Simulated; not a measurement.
Results of a calculation; reference values are marked as such.
F2+, 7 electrons, occupied as [He] 2s2 2p3. Code: a radial shooting solver on a logarithmic mesh with Libxc functionals. Model: Dirac Kohn-Sham, XLYP, spin-unpolarised, spherical densities, point nucleus; open shells are shared between the two j in proportion to 2j + 1.

Normalised radial functions P(r) = r R(r) (large component), r in bohr:

r          2p1/2
0.005566  0.0008
0.006176  0.0010
0.006798  0.0012
0.007543  0.0015
0.00837   0.0018
0.009213  0.0022
0.01022   0.0026
0.01134   0.0032
0.01249   0.0039
0.01385   0.0047
0.01537   0.0057
0.01706   0.0070
0.01878   0.0084
0.02083   0.0102
0.02312   0.0124
0.02545   0.0149
0.02824   0.0181
0.03133   0.0219
0.03449   0.0261
0.03827   0.0316
0.04246   0.0382
0.04674   0.0454
0.05186   0.0546
0.05755   0.0655
0.06335   0.0774
0.07029   0.0924
0.07799   0.1101
0.08585   0.1290
0.09526   0.1526
0.1057    0.1799
0.1164    0.2086
0.1291    0.2438
0.1433    0.2835
0.159     0.3279
0.175     0.3730
0.1942    0.4263
0.2154    0.4839
0.2371    0.5402
0.2631    0.6040
0.292     0.6694
0.3214    0.7300
0.3566    0.7940
0.3957    0.8544
0.4356    0.9049
0.4833    0.9514
0.5363    0.9868
0.5903    1.0071
0.655     1.0139
0.7268    1.0032
0.8       0.9774
0.8877    0.9323
0.985     0.8708
1.084     0.8015
1.203     0.7157
1.335     0.6226
1.481     0.5265
1.63      0.4390
1.809     0.3493
2.007     0.2682
2.21      0.2030
2.452     0.1440
2.721     0.0970
2.995     0.0638
3.323     0.0380

2p1/2: eigenvalue -49.157 eV, 0 radial nodes, <r> = 0.896 bohr, 90 % of the charge inside 1.51 bohr.

Time and hardware: the calculation behind this took 0.08 s on one thread (processor not recorded).
